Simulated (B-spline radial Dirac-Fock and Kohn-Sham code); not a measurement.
Diagram lines of Cm²⁺

System: the Cm²⁺ ion, configuration [Rn] 5f8.

Input of the calculation (task.json; shells as n, l, electrons):

```json
{"items": [{
  "Z": 96,
  "q": 2,
  "cfg": [[1, 0, 2], [2, 0, 2], [2, 1, 6], [3, 0, 2], [3, 1, 6], [3, 2, 10], [4, 0, 2], [4, 1, 6], [4, 2, 10], [4, 3, 14], [5, 0, 2], [5, 1, 6], [5, 2, 10], [5, 3, 8], [6, 0, 2], [6, 1, 6]],
  "A": 247,
  "rrms": 5.8153,
  "do": ["binding"]
}]}
```

Command: `python xray_run.py task.json out`

These are calculated numbers from a radial atomic solver; the model is Dirac-Fock energy differences between relaxed states, corrected for Breit and QED terms. A line energy is the difference of two single-hole energies; the list is a selection of electric-dipole transitions between resolved j subshells. Correlation energy is missing from these numbers.

```
 line  energy (eV)  wavelength (Å)
 K-P3     128209.0        0.096705
 K-P2     128197.1        0.096714
 K-O3     127987.9        0.096872
 K-O2     127915.7        0.096926
 K-N3     127016.9        0.097612
 K-N2     126721.4        0.097840
 K-M3     123383.6         0.10049
 K-M2     122283.6         0.10139
 K-L3     109260.2         0.11348
 K-L2     104577.8         0.11856
L1-P3      24510.9         0.50583
L1-P2      24499.0         0.50608
L1-O3      24289.8         0.51044
L1-O2      24217.6         0.51196
L2-P1      23595.4         0.52546
L2-O4      23522.4         0.52709
L1-N3      23318.8         0.53169
L2-O1      23263.0         0.53297
L1-N2      23023.3         0.53852
L2-N4      22728.2         0.54551
L2-N1      21961.1         0.56456
L1-M3      19685.5         0.62983
L2-M4      19425.5         0.63825
L3-P1      18913.0         0.65555
L3-O5      18850.8         0.65771
L3-O4      18839.9         0.65809
L1-M2      18585.5         0.66710
L3-O1      18580.5         0.66728
L3-N5      18099.3         0.68502
L3-N4      18045.8         0.68705
```
